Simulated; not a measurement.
Reactions of C2H5BO2, SMILES `BC(=O)CO`.

Gas-phase electronic energies from the program, PBE0-D4/def2-TZVP geometries. CCSD(T)/CBS adds triple-zeta CCSD(T) − MP2 to the extrapolated MP2 energy (def2 sets, frozen cores). This one scheme is used for every species, atoms too. DFT in def2-TZVPP. Open shells (•) are unrestricted, without spin–orbit coupling. Spin–orbit coupling would lower the free atoms: a little for B, C, O. One conformer a species, not always the lowest. Close contacts that the SMILES don't draw, and that count in the energies: O···B 1.73 Å in `BC(=O)CO`; Cl···B 2.37 Å in `BC(=O)CCl`.

```
                                                        reaction  PBE-D4 (kcal/mol)
 `BC(=O)CO` + `Cl[SiH]1N[SiH2]1` → `BN1[SiH2][SiH]1Cl` + `O=CCO`              -24.4
`BC(=O)CO` + `[OH][Al]([OH])[F]` → `B[O][Al]([OH])[F]` + `O=CCO`              -28.5
                                `BC(=O)CO` + H₂ → `BC=O` + CH₃OH                2.2
                             `BC(=O)CO` + H₂S → `O=C(S)CO` + BH₃                3.9
                      `BC(=O)CO` → `[CH2]` (triplet) + `BC(=O)O`               85.8
                            `BC(=O)CO` → B• + 2 C• + 5 H• + 2 O•              979.0
                     `BC(=O)CO` + `CB(O)S` → `CB(O)SCO` + `BC=O`               13.4
                            `BC(=O)CO` + H₂O → `BC(=O)O` + CH₃OH               -6.8
                            `BC(=O)CO` + HCl → `BC(=O)CCl` + H₂O               -2.3
   `BC(=O)CO` + `C1[SiH2][SiH2]1` → `BC1[SiH2][SiH2]1` + `O=CCO`              -11.8
```

Problem. Give the CCSD(T)/CBS values in the same order. (Best estimate.)

Solution. Computed: -26.7, -32.0, 0.2, 3.4, 84.4, 943.8, 13.7, -5.1, -3.0, -13.5 kcal/mol.

Largest T1 diagnostic: 0.021, for `BC=O`.

Wall-clock times of runs on species here (2 to 13 atoms): PBE-D4/def2-TZVPP single point (21 runs), 0.1 to 7.5 s each on 2 to 4 threads, plus one NVIDIA H100 GPU for one of the runs; PBE0-D4/def2-TZVP vibrational analysis (20 runs), 0.15 s to 3.2 min each on 2 to 4 threads. They ran on various AMD EPYC and Arm Neoverse processors (where recorded). Some hosts and some GPUs were shared, and the program was a development build.
